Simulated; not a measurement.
The gradient vanishes at this geometry of C2H8NSi (charge +1).

```xyz
12

C      0.3006    -0.3331     0.3948
N     -0.5873     0.2761    -0.3153
C     -2.0433     0.1995    -0.1701
Si     2.1947    -0.1745     0.1341
H     -0.1084    -0.9729     1.1888
H     -0.2573     0.8882    -1.0725
H     -2.4331     1.2084     0.0240
H     -2.2932    -0.4726     0.6570
H     -2.4737    -0.1721    -1.1103
H      2.7023     0.3540     1.4285
H      2.6466    -1.5635    -0.1471
H      2.3519     0.7625    -1.0118
```
Charge +1, spin multiplicity 1.

**Question.** Is this stationary point a minimum or a saddle point for PBE-D3(BJ)/def2-TZVP, restricted? Give the evidence from the Hessian.

**Answer.** Minimum. Vibrational wavenumbers (cm⁻¹): 124, 176, 188, 195, 387, 543, 557, 760, 807, 846, 888, 888, 950, 1050, 1103, 1113, 1304, 1385, 1415, 1429, 1442, 1652, 2194, 2223, 2225, 2992, 3057, 3068, 3111, 3381. The finite-difference Hessian keeps the D3 coordination weights fixed. Another start of this set ends 25.8 kcal/mol lower at this level (CC[SiH]=[NH2+]; C1).
